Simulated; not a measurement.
Values are calculated unless marked as measured or tabulated.
All-electron atom: Ds I in [Rn] 5f14 6d9 7s1 (a chosen configuration; the ground configuration is not known).

Level of theory: Dirac Kohn-Sham, BLYP, spin-unpolarised, spherical densities, finite nucleus; open shells fill j = l - 1/2 first; Fermi nuclear charge, rms radius 6.05 fm (estimated from 0.836 A^(1/3) + 0.57 fm) (a radial shooting solver on a logarithmic mesh with Libxc functionals).

Energy parts (hartree):
total: -45063.6703
kinetic: 63032.2166
electron-nucleus: -123606.7220
Hartree: 16190.1740
exchange-correlation: -679.3390

Orbitals (lengths in bohr, moments of r in powers of bohr; <r^-3> diverges for s and p1/2; r(90%) holds 90 % of the orbital's charge):
orbital,occ.,eigenvalue (hartree),<r^-3>,<r>,r(90%)
1s1/2,2,-6695.864,-,0.01017,0.0193
2s1/2,2,-1348.035,-,0.04172,0.0673
2p1/2,2,-1312.902,-,0.03253,0.0569
2p3/2,4,-953.2581,69100,0.04556,0.0743
3s1/2,2,-358.9787,-,0.1103,0.164
3p1/2,2,-341.7180,-,0.1021,0.156
3p3/2,4,-255.1564,18610,0.1253,0.188
3d3/2,4,-227.8974,3369,0.1069,0.166
3d5/2,6,-212.7589,2277,0.1133,0.175
4s1/2,2,-101.1540,-,0.2368,0.340
4p1/2,2,-92.73284,-,0.2324,0.338
4p3/2,4,-68.26605,5406,0.2750,0.397
4d3/2,4,-55.09058,953.8,0.2666,0.394
4d5/2,6,-51.06081,621.9,0.2781,0.409
4f5/2,6,-33.74626,168.1,0.2577,0.393
4f7/2,8,-32.57017,152.8,0.2631,0.400
5s1/2,2,-25.50187,-,0.4706,0.663
5p1/2,2,-21.77679,-,0.4790,0.680
5p3/2,4,-14.88330,1515,0.5640,0.799
5d3/2,4,-9.44182,239.3,0.5996,0.865
5d5/2,6,-8.45559,152.6,0.6257,0.903
6s1/2,2,-4.29202,-,0.9784,1.38
6p1/2,2,-2.99781,-,1.052,1.50
5f5/2,6,-2.11407,29.23,0.7451,1.13
5f7/2,8,-1.91718,26.00,0.7638,1.16
6p3/2,4,-1.65633,271.5,1.299,1.87
7s1/2,1,-0.29067,-,2.674,3.96
6d3/2,4,-0.26061,22.91,1.846,2.85
6d5/2,5,-0.17269,12.79,2.046,3.22

The highest occupied level is 6d5/2 at -4.699 eV. The electron density at the nucleus is 2.918e+07 e/bohr^3.

Time and hardware: the calculation behind this took 0.28 s (wall time) on one thread (processor not recorded).
